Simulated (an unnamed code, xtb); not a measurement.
**Two structures of C4H9B2Cl**

We compare a, a singlet given by its coordinates, with b, `BCB(Cl)CC=C`, a singlet. Both are isolated molecules in the gas phase, relaxed with r2SCAN-D4/def2-SVP; the shapes shown needn't be the lowest conformers.

a (Å):

```xyz
16

C     0.6458    0.2164   -0.5930
C     0.2790   -1.1028   -0.7430
C     2.0409    0.6093   -0.1901
C     2.1331    0.8764    1.3202
B    -0.4104    1.3614   -0.8121
B    -1.1545   -1.3675   -1.0937
Cl   -2.1005    0.1913   -1.2531
H    -0.2823    2.0178   -1.8267
H    -0.7752    1.9886    0.1616
H     1.0207   -1.9014   -0.6063
H    -1.7945   -2.3630   -1.2870
H     2.7529   -0.1876   -0.4669
H     2.3414    1.5231   -0.7321
H     3.1586    1.1653    1.5973
H     1.8628   -0.0227    1.8954
H     1.4543    1.6873    1.6240
```

Close contacts (Å): C1–C2 1.38, C1–C3 1.50, C1–B5 1.57, C2–B6 1.50, C3–C4 1.54, B5–Cl7 2.10, B6–Cl7 1.83, C2–H10 1.10, C3–H12 1.10, C3–H13 1.10, C4–H14 1.10, C4–H15 1.10, C4–H16 1.10, B5–H8 1.22, B5–H9 1.21, B6–H11 1.20.

b (Å):

```json
{"atom": "C", "x (Å)": "-0.7775", "y (Å)": "-0.0704", "z (Å)": "0.5542"}
{"atom": "C", "x (Å)": "1.3174", "y (Å)": "0.0751", "z (Å)": "-1.2737"}
{"atom": "C", "x (Å)": "2.1998", "y (Å)": "0.5957", "z (Å)": "-0.1824"}
{"atom": "C", "x (Å)": "3.3099", "y (Å)": "-0.0025", "z (Å)": "0.2665"}
{"atom": "B", "x (Å)": "-1.3133", "y (Å)": "1.3869", "z (Å)": "0.4529"}
{"atom": "B", "x (Å)": "-0.1369", "y (Å)": "-0.3572", "z (Å)": "-0.8478"}
{"atom": "Cl", "x (Å)": "-1.1310", "y (Å)": "-1.1601", "z (Å)": "-2.0857"}
{"atom": "H", "x (Å)": "-2.4900", "y (Å)": "1.6079", "z (Å)": "0.2906"}
{"atom": "H", "x (Å)": "-0.5477", "y (Å)": "2.3244", "z (Å)": "0.4828"}
{"atom": "H", "x (Å)": "-1.5670", "y (Å)": "-0.7991", "z (Å)": "0.7870"}
{"atom": "H", "x (Å)": "0.0630", "y (Å)": "-0.1024", "z (Å)": "1.2726"}
{"atom": "H", "x (Å)": "1.1649", "y (Å)": "0.8540", "z (Å)": "-2.0517"}
{"atom": "H", "x (Å)": "1.7936", "y (Å)": "-0.7644", "z (Å)": "-1.8123"}
{"atom": "H", "x (Å)": "1.8796", "y (Å)": "1.5351", "z (Å)": "0.2899"}
{"atom": "H", "x (Å)": "3.8967", "y (Å)": "0.4244", "z (Å)": "1.0852"}
{"atom": "H", "x (Å)": "3.6723", "y (Å)": "-0.9395", "z (Å)": "-0.1724"}
```

Quicker runs give these differences E(b) − E(a): GFN2-xTB +25.94 kcal/mol; HF/STO-3G +2.01 kcal/mol (at GFN2-xTB geometries); r2SCAN-D4/def2-SVP//GFN2-xTB −1.12 kcal/mol.

**Question.** Estimate which is lower in electronic energy at CCSD(T)/def2-SVP + ΔMP2/def2-TZVPP, and by roughly how much.

**Answer.** Too close to call at this level: CCSD(T)/def2-SVP + ΔMP2/def2-TZVPP gives E(b) − E(a) = −0.88 kcal/mol.

Level by level:

```tsv
level	geometry	E(b) − E(a) (kcal/mol)	departure from the last row (kcal/mol)	job, with rough time for the two
GFN2-xTB	GFN2-xTB	+25.94	+26.81	optimisation
HF/STO-3G	GFN2-xTB	+2.01	+2.89	single point, 0.32 s
r2SCAN-D4/def2-SVP//GFN2-xTB	GFN2-xTB	−1.12	−0.24	single point, 3.6 s
r2SCAN-D4/def2-SVP	r2SCAN-D4/def2-SVP	+1.08	+1.96	optimisation, 65 s
HF/def2-SVP	r2SCAN-D4/def2-SVP	−8.24	−7.36	part of the CCSD(T) run
MP2/def2-SVP	r2SCAN-D4/def2-SVP	−0.69	+0.19	part of the CCSD(T) run
CCSD(T)/def2-SVP	r2SCAN-D4/def2-SVP	−1.37	−0.49	single point
CCSD(T)/def2-SVP + ΔMP2/def2-TZVPP	r2SCAN-D4/def2-SVP	−0.88		single point, 67 s
```

The largest departure from CCSD(T)/def2-SVP + ΔMP2/def2-TZVPP is that of GFN2-xTB, 26.81 kcal/mol. The last row adds to CCSD(T) the change of the MP2 difference between the two basis sets, here +0.49 kcal/mol.

With thermal terms from frequencies at re-optimised GFN2-xTB minima (ideal gas, soft modes damped towards free rotors, one conformer each, 298.15 K, 1 atm): the zero-point term adds −1.81 kcal/mol; ΔH is −1.77 and ΔG −4.22 kcal/mol.

The correlated steps freeze 11 core orbitals. Programs: unnamed code, xtb 6.7.1; the last row on 4 threads of Arm Neoverse V2 on a shared host.

Wall-clock times with 16 atoms in the input: unnamed code (10 runs), 0.16 to 45 s each. They ran on 4 threads of Arm Neoverse V2. The machines were shared, so the times are rough. The unnamed code was a development build.
